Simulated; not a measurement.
Coupled-cluster diagnostics for W(CH)Cl3 (CHCl₃W).

Geometry of the singlet (PBE-D4/def2-SVP):

```csv
atom,x (Å),y (Å),z (Å)
W1,0.103,-0.112,-0.471
C2,-0.262,0.285,1.197
H3,-0.491,0.534,2.244
Cl4,2.376,0.058,-0.587
Cl5,-1.026,1.470,-1.667
Cl6,-0.701,-2.234,-0.714
```

In the def2 sets W takes a core potential; there is no spin–orbit coupling. Correlated methods freeze 16 core orbitals; core or outer-core shells of W are correlated, in sets that lack core-valence functions.

Estimate the CCSD(T) correlation energy, the shares of MP2 and (T), T1 and the reference's ⟨S²⟩ for: charge 0, singlet, own geometry in def2-TZVP; and the rough time on 4 threads of Arm Neoverse V2 on a shared host.


```csv
state,basis,correlation (eV),MP2 share (%),(T) share (%),T1,⟨S²⟩ (pure),wall time,remarks
"charge 0, singlet, own geometry",def2-TZVP,-32.865,95.6,5.4,0.019,0.00 (0.00),94 s,restricted SCF unstable
```
Customary marks for T1 are 0.02 (closed shells), 0.045 (open shells) and about 0.05 (3d metals). T1 stays under 0.02 throughout.
